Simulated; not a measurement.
Consider the ligand exchange at the Si–C bond: `OC(F)[SiH](F)F` + HCl → `F[SiH](F)Cl` + `OCF`.

Calculated with an electronic-structure code (gas phase, PBE0-D4/def2-TZVP geometries, no zero-point term in ΔE). CBS: MP2 limit from def2 TZ/QZ plus the TZ coupled-cluster correction, frozen cores. This one scheme is used for every species. Functionals use def2-TZVPP. One conformer a species, not always the lowest.

```json
{"level": "r2SCAN-D4", "ΔE (kcal/mol)": "-32.3"}
{"level": "HF/CBS(def2)", "ΔE (kcal/mol)": "-35.2"}
```

**Question.** What does CCSD(T)/CBS give? (Best estimate.)

**Answer.** The program gave: -32.0 kcal/mol. The listed levels differ from it by -0.3, -3.2 kcal/mol.

Largest T1 diagnostic among the species: 0.012.

The D4 term adds +0.8 kcal/mol with B3LYP and +0.5 kcal/mol with PBE0; it sums over pairs of atoms, weighted by their polarisabilities, and B3LYP, whose exchange is more repulsive, gets the larger term. In def2-TZVPP, CCSD(T) changes the Hartree–Fock value by +3.5 kcal/mol (the triples alone add +0.3 kcal/mol) and MP2 changes it by +1.8 kcal/mol. From PBE to PBE0 (25 % exact exchange), in def2-TZVPP and without D4, ΔE moves by −1.3 kcal/mol.

B3LYP here is the variant with VWN-RPA as its local correlation; programs differ in this.

CCSD(T)/CBS has its own doubt, a few kJ/mol and more with outer-core shells, so smaller differences from it don't rank the levels.

Wall-clock times of runs on species here (2 to 9 atoms): PBE0-D4/def2-TZVPP single point (4 runs), 0.2 to 3.4 s each on 2 to 4 threads; PBE0-D4/def2-TZVP vibrational analysis (3 runs), 1.5 to 52 s each on 2 threads. The processor was Arm Neoverse V1 (where recorded). Some hosts were shared, and the program was a development build.
